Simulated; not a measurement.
Compare A (`[NH2][GeH]1[NH]C[O]1`) with its isomer B (`N=[C](O)[GeH2][NH2]`).

Gas-phase electronic energies from the program, PBE0-D4/def2-TZVP geometries. CBS: MP2 limit from def2 TZ/QZ plus the TZ coupled-cluster correction, frozen cores. Functionals use def2-TZVPP. B3LYP here is the variant with VWN-RPA as its local correlation; programs differ in this. For Ge outer-core shells are correlated without core-valence functions, which leaves a few kJ/mol of doubt a bond. Scalar relativity is left out up to krypton. One conformer a species, not always the lowest.

A:

```xyz
11

N     0.289   -0.360    2.103
Ge    0.149    0.543    0.558
N    -0.988   -0.125   -0.740
C     0.176   -0.306   -1.619
O     1.263   -0.025   -0.745
H     0.163    0.113    2.981
H     0.046   -1.336    2.141
H     0.222    2.040    0.912
H    -1.750    0.413   -1.126
H     0.175    0.380   -2.478
H     0.257   -1.336   -1.987
```

B:

Z-matrix (Å, degrees):
```
Ge
N 1 1.834
C 1 1.988 2 114.3
H 1 1.534 2 107.5 3 120.9
H 1 1.537 2 108.4 3 -117.3
H 2 1.011 1 113.3 3 -65.8
H 2 1.011 1 114.0 3 58.7
O 3 1.347 1 112.2 2 52.9
N 3 1.263 1 128.2 2 -126.7
H 8 0.971 3 106.6 1 -179.7
H 9 1.015 3 111.9 1 0.0
```

Question: Which isomer does CCSD(T)/CBS put lower? Give the gap. (An estimate is asked.)

Answer: The calculation gave: A, by 43.2 kJ/mol.

Question: Give E(B) − E(A) in kJ/mol with HF/def2-TZVPP, PBE-D4, B3LYP, MP2/def2-TZVPP, B2PLYP, CCSD/def2-TZVPP, ωB97M-V. (An estimate is asked.)

Answer: The calculation gave: HF/def2-TZVPP 36.8, PBE-D4 23.8, B3LYP 22.3, MP2/def2-TZVPP 48.0, B2PLYP 32.2, CCSD/def2-TZVPP 41.7, ωB97M-V 36.2. None reverses the order clearly.

Largest T1 diagnostic: 0.013.

From PBE to PBE0 (25 % exact exchange), in def2-TZVPP and without D4, E(B) − E(A) moves by +13.9 kJ/mol.

Wall-clock times of runs on species here (11 atoms): PBE-D4/def2-TZVPP single point (2 runs), 2.1 to 2.7 s each; PBE0-D4/def2-TZVPP single point (2 runs), 2.6 to 3.3 s each; wB97M-V/def2-TZVPP single point (2 runs), 9.5 to 13 s each; PBE0-D4/def2-TZVP relaxation (2 runs), 34 to 37 s each; CCSD(T)/def2-TZVPP single point (2 runs), 3.8 to 4.2 min each. They ran on 4 threads of Arm Neoverse V1 or Arm Neoverse V2. The hosts were shared, so the times are rough. The program was a development build.
